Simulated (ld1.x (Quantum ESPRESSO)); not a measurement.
**Fr, TM: configuration errors across variants**

Fr, norm-conserving Troullier–Martins (Kleinman–Bylander form), made with ld1.x (Quantum ESPRESSO) 7.5 (LDA (PZ), scalar-relativistic). Core [Xe] 4f14 5d10, reference 6s2 6p6 6d0 7s0 7p0 (charge +1). Waves: 6s (bound): rc 2.05 bohr; 6p (bound): rc 3.75 bohr; 5f channel at 0.35 Ry: rc 4.60 bohr; 6d (bound, empty): rc 4.20 bohr. Local part: the d channel. Core correction: a·sin(br)/r model core, default radius (core density twice the valence density).

All-electron excitation energies from the reference (eV): (1) 6s2 6p6 6d0 7s1 7p0 -4.193; (2) 6s2 6p6 6d0 7s0.5 7p0 -2.566; (3) 6s2 6p6 6d0 7s0 7p1 -2.462; (4) 6s2 6p5 6d0 7s1 7p0 12.255; (5) 6s1 6p6 6d0 7s1 7p0 29.393; (6) 6s2 6p6 6d0.5 7s0.5 7p0 -3.192; (7) 6s2 6p6 6d1 7s0 7p0 -2.201; (8) 6s2 6p6 6d0 7s1 7p0 spin -4.298; (9) 6s2 6p6 6d0 7s0.5 7p0 spin -2.600.

Spin tests fill each open shell by Hund’s rule, majority spin first.

The default core radius of the base comes out at 1.40 bohr.

3 further variants failed, have other tests or another functional or relativity, and are left out.

A true bound ghost makes a file unfit for plane-wave use even where its test errors are small: the radial tests pick states by their node count and pass the ghost by.

Errors AE − PS in meV (a dash: test not solved or not reliable):

```tsv
change	(1)	(2)	(3)	(4)	(5)	(6)	(7)	(8)	(9)	bound ghosts
base	+171	+116	+16	+443	+598	+91	0.0	+168	+114	none
wave 5f channel at 0.35 Ry: rc 4.60 bohr becomes 5f channel at 0.64 Ry: rc 4.60 bohr	+171	+116	+16	+443	+598	+91	0.0	+168	+114	f
wave 5f channel at 0.35 Ry: rc 4.60 bohr becomes 5f channel at 0.35 Ry: rc 3.60 bohr	+171	+116	+16	+443	+598	+91	0.0	+168	+114	none
wave 6p (bound): rc 3.75 bohr becomes 6p (bound): rc 4.22 bohr	+171	+116	+16	+443	+598	+91	0.0	+168	+114	none
wave 6s (bound): rc 2.05 bohr becomes 6s (bound): rc 2.66 bohr	+242	+160	+16	+559	+663	+128	+0.1	+239	+159	none
wave 6d (bound): rc 4.20 bohr becomes 6d (bound): rc 4.38 bohr	+160	+109	+16	+415	+564	+85	0.0	+158	+107	none
```

(1) Give the same row for: core correction none.

## Answers

(1) +173, +117, +16, +466, +643, +91, +0.3, +173, +116; bound ghosts: none.

Run times: 7 timed runs behind this needed 2.7 to 4.1 s of wall time each (median 2.8 s), on one thread (processor not recorded).
